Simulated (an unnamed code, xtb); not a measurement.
One start relaxed at several levels (xtb for GFN2-xTB, else the unnamed code in def2-TZVP; the unnamed code runs unrestricted): BH2O3 (intended: SMILES [O]B(O)O), torsions set: O3-B2-O4-H6 = 0 deg, O4-B2-O3-H5 = 180 deg.

```xyz
6

O      0.3118     1.1316    -1.1323
B     -0.0425     0.2815    -0.2148
O      0.8116    -0.7353     0.1742
O     -1.2790     0.3679     0.3959
H      1.6554    -0.7456    -0.2836
H     -1.4575    -0.3001     1.0604
```
Charge 0, spin multiplicity 2.

Bonds are judged by distance (1.2 times the sum of covalent radii, 1.32 for bridging hydrogen, 1.5 where pieces are held stiffly; atoms across a flat four-ring of two O, N, S or halogen bridges, and doubly bridged s-block atoms, are not joined).

The multiplicity alone is fixed; the levels may sit in different spatial states.

```csv
level,first stationary point,lowering from it (kcal/mol),final structure,point group,B–O bonds (Å),O–H bonds (Å),lowest mode (cm⁻¹),"rough cost (core-s, shared machine)"
GFN2-xTB,minimum,0.0,same bonds,Cs,1.300 to 1.408,0.957 to 0.960,301,-
PBE,minimum,0.0,same bonds,Cs,1.366 to 1.392,0.972,264,60
B3LYP (VWN5),minimum,0.0,same bonds,Cs,[?],[?],[?],100
```

Q: Estimate the withheld B3LYP (VWN5) entries.

A: 
- B3LYP (VWN5), B–O bonds (Å): 1.358 to 1.374
- B3LYP (VWN5), O–H bonds (Å): 0.963
- B3LYP (VWN5), lowest mode (cm⁻¹): 355

GFN2-xTB: This xTB method has no spin polarisation; the multiplicity only sets the occupations.
PBE: Another start of this set ends 1.34 kcal/mol lower at this level (same bonds; that end against this one: another conformation or arrangement; C2v).
PBE, B3LYP (VWN5): At the end point <S²> = 0.75.
B3LYP (VWN5): Another start of this set ends 0.29 kcal/mol lower at this level (same bonds; that end against this one: another conformation or arrangement; C2v).
